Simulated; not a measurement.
Species: I₂, charge 1, doublet. I2+ (parent SMILES II, doublet).
B3LYP-D3(BJ)/def2-TZVP minimum from the program:
```
I
I 1 2.6068
```
Charge +1, spin multiplicity 2.

Total energies in def2-SVP, 13 correlated electrons, 18 frozen orbitals. Radicals and triplets start from unrestricted determinants; spin-orbit coupling is neglected. Cores are frozen in correlated methods (noble-gas shells, and filled d and f shells in the p block). Past Kr the def2 sets carry scalar-relativistic core potentials. Spin-orbit terms, left out, reach several kcal/mol for Br and I, and more for heavier atoms. The determinant of I2+ (parent SMILES II, doublet) is a saddle point of the SCF energy; a lower one exists, which strains HF and MP2. The spin of I2+ (parent SMILES II, doublet) was assumed. The determinant used here lies above the lower one in HF but below it in CCSD.

| method | program | energy (Eh) | minus CCSDTQ (mEh) |
|---|---|---|---|
| HF | unnamed code | -592.97605 | 217.85 |
| MP2 | unnamed code | -593.16642 | 27.49 |
| CCSD | unnamed code | -593.18545 | 8.46 |
| CCSD(T) | unnamed code | -593.19244 | 1.46 |
| CCSDT(Q) | unnamed code | -593.19390 | 0.00 |
| CCSDTQ | unnamed code | -593.19391 | 0.00 |

Rough core times of the program's runs on a shared machine: CCSD(T) 30 s, CCSDT(Q) 80 s, CCSDTQ 40 min.
